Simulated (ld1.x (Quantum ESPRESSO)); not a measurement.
**PBE TM dataset for Yb, scalar-relativistic all-electron reference.**

- Element: Yb (Z = 70)
- Generator: ld1.x (Quantum ESPRESSO) 7.5
- Type: norm-conserving Troullier–Martins (Kleinman–Bylander form)
- Functional: PBE
- Relativity: scalar-relativistic
- Frozen core: [Kr] 4d10
- Valence charge: 24
- Reference configuration: 4f14 5s2 5p6 5d0.5 6s1.5 6p0
- Partial waves: 5s (bound): rc 1.20 bohr; 5p (bound): rc 1.55 bohr; 5d (bound): rc 2.95 bohr; 4f (bound): rc 0.60 bohr
- Local potential: all-electron potential smoothed inside 0.75 bohr (lloc = -1)
- Core correction: a·sin(br)/r model core inside 0.50 bohr

Occupied shells without a wave of their own: 6s. They enter only through the test configuration that unscreens the potential, and ld1.x also counts them in the model core charge.

All-electron outer shells of the reference configuration (PBE, scalar-relativistic, ld1.x):

| shell | level (eV) | outermost node (bohr) | outermost maximum (bohr) |
| --- | --- | --- | --- |
| 4p | -338.11 | 0.26 | 0.48 |
| 4d | -177.79 | 0.24 | 0.49 |
| 5s | -54.73 | 0.58 | 1.07 |
| 5p | -27.26 | 0.62 | 1.24 |
| 6s | -3.93 | 1.47 | 3.28 |
| 4f | -2.86 | – | 0.49 |
| 6p | -1.18 | 1.82 | 4.72 |
| 5d | -0.67 | 0.70 | 2.15 |

(1) Does this generation succeed?

## Answers

(1) No. ld1.x (Quantum ESPRESSO) 7.5 stopped with "run_pseudo: Errors in PS-KS equation": the pseudo-atom solver did not find the valence states with the expected number of nodes, which is the usual sign of a ghost state. Before that it printed "Warning: n=2, l=0 expected 1 nodes, found 2".

Cost: the calculation behind this lasted 1.8 s of wall time on one thread (processor not recorded).
